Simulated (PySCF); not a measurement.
Species: C7H9PS.
Structure used (PBE0-D3(BJ)/def2-SVP), in Å, numbered top down from 1:
```xyz
18
C7H9PS angstrom
C      2.5304    2.5381   -0.7713
C      2.4624    1.3434   -0.5808
C      2.3038   -0.0784   -0.3634
P      0.5354   -0.6312   -0.4065
S      0.3423   -2.5429   -0.1161
C     -0.3622    0.5200    0.7304
C     -1.2610    1.3093   -0.1726
C     -1.1628    1.0983   -1.4907
C     -0.1627    0.0867   -1.9623
H      2.6034    3.5969   -0.9384
H      2.6964   -0.3977    0.6160
H      2.8260   -0.6777   -1.1273
H      0.3517    1.1611    1.2755
H     -0.9105   -0.0834    1.4712
H     -1.9726    2.0239    0.2516
H     -1.7886    1.6290   -2.2143
H      0.6361    0.5390   -2.5746
H     -0.6148   -0.7314   -2.5453
```

Computed with PySCF at PBE0/def2-SVPD, non-relativistic, on one gas-phase PBE0-D3(BJ)/def2-SVP geometry that isn't relaxed in the solvent. The solvent is an IEF-PCM continuum (van der Waals radii × 1.2), and excitations are vertical TDDFT with non-equilibrium linear response and a frozen core. The model holds no explicit solvent molecules, cavitation or dispersion.

Gas-phase singlets (H = HOMO, L = LUMO):

```tsv
state	E (eV)	λ (nm)	f	leading configurations
S1	5.405	229	0.001	H-1→L+1 84%, H→L+1 10%
S2	5.456	227	0.010	H-1→L 73%, H→L+1 15%, H→L 9%
S3	5.490	226	0.000	H→L 88%, H-1→L 10%
S4	5.527	224	0.050	H→L+1 63%, H-1→L 14%, H-1→L+1 9%
S5	5.886	211	0.011	H-1→L+4 51%, H-1→L+2 22%
```

Task: How does the list change in chloroform (ε = 4.711)?

Result: 
| state | E (eV) | λ (nm) | f | leading configurations | change by rank (eV) |
| --- | --- | --- | --- | --- | --- |
| S1 | 5.664 | 219 | 0.004 | H-1→L 94% | +0.259 |
| S2 | 5.734 | 216 | 0.087 | H→L 86% | +0.278 |
| S3 | 5.924 | 209 | 0.006 | H-1→L+1 93% | +0.434 |
| S4 | 5.935 | 209 | 0.001 | H→L+1 94% | +0.408 |
| S5 | 6.109 | 203 | 0.018 | H-1→L+2 50%, H-1→L+4 41% | +0.223 |

Task: The ground-state energy changes by -0.308 eV from gas to chloroform. By how much does the total energy of gas-phase S4 change?

Result: E(S4) = E(S0) + excitation energy, so it changes by -0.308 + 0.207 = -0.101 eV: it is lowered less than the ground state, which is what a blue shift means. This is the vertical state, with the slow part of the continuum still set for S0.

Task: How do the frontier levels move from gas to chloroform?

Result: 
```json
{"orbital": "LUMO+2", "gas (eV)": "0.43", "solvent (eV)": "0.54", "change (eV)": "+0.11"}
{"orbital": "LUMO+1", "gas (eV)": "0.02", "solvent (eV)": "0.08", "change (eV)": "+0.06"}
{"orbital": "LUMO", "gas (eV)": "-0.12", "solvent (eV)": "0.06", "change (eV)": "+0.18"}
{"orbital": "HOMO", "gas (eV)": "-6.55", "solvent (eV)": "-6.82", "change (eV)": "-0.27"}
{"orbital": "HOMO-1", "gas (eV)": "-6.55", "solvent (eV)": "-6.83", "change (eV)": "-0.28"}
{"orbital": "HOMO-2", "gas (eV)": "-7.65", "solvent (eV)": "-7.48", "change (eV)": "+0.17"}
{"orbital": "HOMO-3", "gas (eV)": "-8.34", "solvent (eV)": "-8.21", "change (eV)": "+0.13"}
```

The HOMO–LUMO gap goes from 6.43 to 6.88 eV. Rows go by rank; for LUMO, LUMO+1 and LUMO+2 the atom shares or the degeneracy differ between the runs, so the row needn't follow one orbital.

Of two timed runs behind this (TDDFT PBE0/def2-SVPD; inputs of 18 atoms), the shorter took 60 s of wall time and the longer 4.7 min, on one thread of Arm Neoverse V1. The hosts were shared with other jobs.
